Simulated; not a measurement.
Values are calculated unless marked as measured or tabulated.
The cadmium ion Cd4+, configuration [Kr] 4d8. Code: a radial shooting solver on a logarithmic mesh with Libxc functionals. Model: scalar-relativistic Kohn-Sham, LDA (Slater exchange, Perdew-Zunger correlation), spin-unpolarised, spherical densities, finite nucleus; Fermi nuclear charge, rms radius 4.6087 fm.

Unscreened Slater integrals over Kohn-Sham orbitals (eV).

\begin{tabular}{lr}
integral & value \\ \hline
F0(4d,4d) & 21.320 \\
F2(4d,4d) & 10.759 \\
F4(4d,4d) & 7.0944 \\
F0(4d,4p) & 23.298 \\
F2(4d,4p) & 11.694 \\
G1(4d,4p) & 14.818 \\
G3(4d,4p) & 9.1132 \\
F0(4d,4s) & 24.006 \\
G2(4d,4s) & 11.079 \\
F0(4d,3d) & 28.627 \\
F2(4d,3d) & 5.9084 \\
F4(4d,3d) & 2.6462 \\
G0(4d,3d) & 1.8778 \\
G2(4d,3d) & 2.1892 \\
G4(4d,3d) & 1.6694 \\
F0(4p,4p) & 25.951 \\
F2(4p,4p) & 13.610 \\
F0(4p,4s) & 26.943 \\
G1(4p,4s) & 18.300 \\
F0(4p,3d) & 33.596 \\
F2(4p,3d) & 8.0943 \\
G1(4p,3d) & 2.5766 \\
G3(4p,3d) & 2.5203 \\
F0(4s,4s) & 28.076 \\
F0(4s,3d) & 35.802 \\
G2(4s,3d) & 2.9413 \\
F0(3d,3d) & 73.877 \\
F2(3d,3d) & 36.817 \\
F4(3d,3d) & 23.489 \\
\end{tabular}

Derived for the open shells (J is the average intra-shell exchange parameter used in DFT+U). 4d: Racah B = F2/49 - 5 F4/441 = 0.1391 eV, C = 35 F4/441 = 0.5631 eV, C/B = 4.05, F4/F2 = 0.659, J = (F2 + F4)/14 = 1.275 eV.

The calculation behind this took 0.12 s (wall time) on one thread of Arm Neoverse N1. The host was shared, so the time is rough.
